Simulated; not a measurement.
W(C6H5Cl)(CO)3 (C₉H₅ClO₃W) was relaxed with r2SCAN-D4 (def2-SVP) in these states: charge +1 doublet, neutral singlet, neutral triplet. The geometries follow in no particular order.

In the def2 sets W takes a core potential; there is no spin–orbit coupling.

A:

```xyz
19

W    -0.056   -0.267    0.800
C    -0.643    0.581   -1.800
Cl   -2.284    0.715   -2.343
C    -0.062   -0.737   -1.665
C     1.222   -0.896   -1.114
C     1.858    0.194   -0.421
C     1.153    1.446   -0.331
C    -0.132    1.580   -0.886
H    -0.557   -1.591   -2.134
H     1.708   -1.874   -1.147
H     2.869    0.091   -0.021
H     1.586    2.272    0.238
H    -0.680    2.517   -0.756
C    -2.082   -0.356    0.872
O    -3.230   -0.426    0.971
C    -0.196    0.705    2.535
O    -0.258    1.292    3.533
C    -0.105   -2.089    1.609
O    -0.112   -3.158    2.059
```

B:

Cartesian coordinates in Å:
```
W -0.331 -0.677 0.173
C 0.396 1.162 -1.299
Cl 0.184 1.313 -2.990
C 1.542 0.491 -0.798
C 1.735 0.418 0.616
C 0.805 1.022 1.497
C -0.400 1.560 0.986
C -0.614 1.641 -0.424
H 2.286 0.089 -1.489
H 2.640 -0.054 1.008
H 0.972 0.984 2.578
H -1.151 1.974 1.664
H -1.510 2.114 -0.832
C -1.083 -1.524 -1.495
O -1.497 -1.975 -2.463
C -2.157 -1.129 0.907
O -3.200 -1.340 1.334
C 0.449 -2.520 0.439
O 0.935 -3.548 0.590
```

C:

```xyz
19

W     0.499    0.022   -0.522
C     0.024    0.344    1.772
Cl    1.104    0.848    3.034
C    -0.142   -1.046    1.521
C    -1.035   -1.442    0.482
C    -1.817   -0.485   -0.221
C    -1.604    0.898    0.036
C    -0.721    1.330    1.067
H     0.429   -1.779    2.092
H    -1.144   -2.505    0.255
H    -2.512   -0.803   -0.999
H    -2.155    1.647   -0.538
H    -0.585    2.388    1.295
C     2.385    0.559   -0.182
O     3.466    0.882    0.085
C     0.542    1.150   -2.159
O     0.513    1.827   -3.101
C     1.194   -1.466   -1.643
O     1.559   -2.369   -2.274
```

**Question.** Judge from the bond lengths which geometry belongs to which state (an estimate).

**Answer.** A is the neutral triplet (W1–C2 2.797 Å, W1–C6 2.317 Å, W1–C4 2.509 Å); B is the charge +1 doublet (W1–C2 2.465 Å, W1–C6 2.435 Å, W1–C4 2.411 Å); C is the neutral singlet (W1–C2 2.365 Å, W1–C6 2.390 Å, W1–C4 2.393 Å).

Run times: 3 timed runs behind this (r2SCAN-D4/def2-SVP relaxation; inputs of 19 atoms) took 26 to 93 s of wall time each, on one NVIDIA H100 GPU, with 2 threads of AMD EPYC 7R13. Launch command: `dft run in.yaml --threads 2 --pin off --events-out ev --progress --plain --max-ram 32768MiB --backend cuda --devices 0, --max-vram 18GiB`. The hosts and some GPUs were shared, so the times are rough. The program was a development build.
